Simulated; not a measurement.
Reactions of C$_{3}$H$_{7}$NSe, SMILES `CN=C[Se]C`.

Calculated with an electronic-structure code (gas phase, PBE0-D4/def2-TZVP geometries, no zero-point term in ΔE). CCSD(T)/CBS is the MP2 limit (def2-TZVPP, def2-QZVPP) plus CCSD(T) − MP2 in def2-TZVPP, frozen cores. This one scheme is used for every species. Double bonds are as drawn, so ΔE can hold a change between cis and trans. Functionals use def2-TZVPP. For As, Br, Ga, Se outer-core shells are correlated without core-valence functions, which leaves a few kJ/mol of doubt a bond. Scalar relativity is left out up to krypton. Each species was taken in one conformer, which may not be the lowest.

```json
{"reaction": "`C/N=C\\[Se]C` + HCl → `C/N=C/Cl` + `C[SeH]`", "CCSD(T)/CBS(def2) (eV)": "?"}
{"reaction": "`C/N=C\\[Se]C` + `[CH3][Al]([OH])[F]` → `C[O][Al]([CH3])[F]` + `C[Se]C=N`", "CCSD(T)/CBS(def2) (eV)": "0.56"}
{"reaction": "`C/N=C\\[Se]C` + `CBNC` → `CBN(C)C` + `C/N=C/[SeH]`", "CCSD(T)/CBS(def2) (eV)": "0.38"}
{"reaction": "`C/N=C\\[Se]C` + `[F][GaH2]` → `C[Se][GaH][F]` + `C=NC`", "CCSD(T)/CBS(def2) (eV)": "-1.28"}
{"reaction": "`C/N=C\\[Se]C` + `COCN` → `CNCOC` + `C/N=C/[SeH]`", "CCSD(T)/CBS(def2) (eV)": "?"}
{"reaction": "`C/N=C\\[Se]C` + `[SiH3][AsH2]` → `C[Se][AsH2]` + `C/N=C\\[SiH3]`", "CCSD(T)/CBS(def2) (eV)": "0.04"}
{"reaction": "`C/N=C\\[Se]C` + acetonitrile → `C[Se]CC#N` + `C=NC`", "CCSD(T)/CBS(def2) (eV)": "0.37"}
{"reaction": "`C/N=C\\[Se]C` + `O[Si]Br` → `CO[Si]Br` + `C[Se]C=N`", "CCSD(T)/CBS(def2) (eV)": "0.44"}
```

(1) Fill in the missing values. (An estimate is asked.)

Largest T1 diagnostic: 0.014, for `[F][GaH2]`.

Answers

(1) Computed: `C/N=C\[Se]C` + HCl → `C/N=C/Cl` + `C[SeH]`: +0.34 eV; `C/N=C\[Se]C` + `COCN` → `CNCOC` + `C/N=C/[SeH]`: +0.41 eV.

Wall-clock times of runs on species here (2 to 15 atoms): PBE0-D4/def2-TZVPP single point (22 runs), 0.2 to 9.6 s each on 2 to 4 threads; PBE0-D4/def2-TZVP vibrational analysis (18 runs), 1.5 s to 3.1 min each on 2 to 4 threads, plus one NVIDIA H100 GPU for one of the runs. They ran on various AMD EPYC, Arm Neoverse and Intel Xeon processors (where recorded). Some hosts and some GPUs were shared, and the program was a development build.
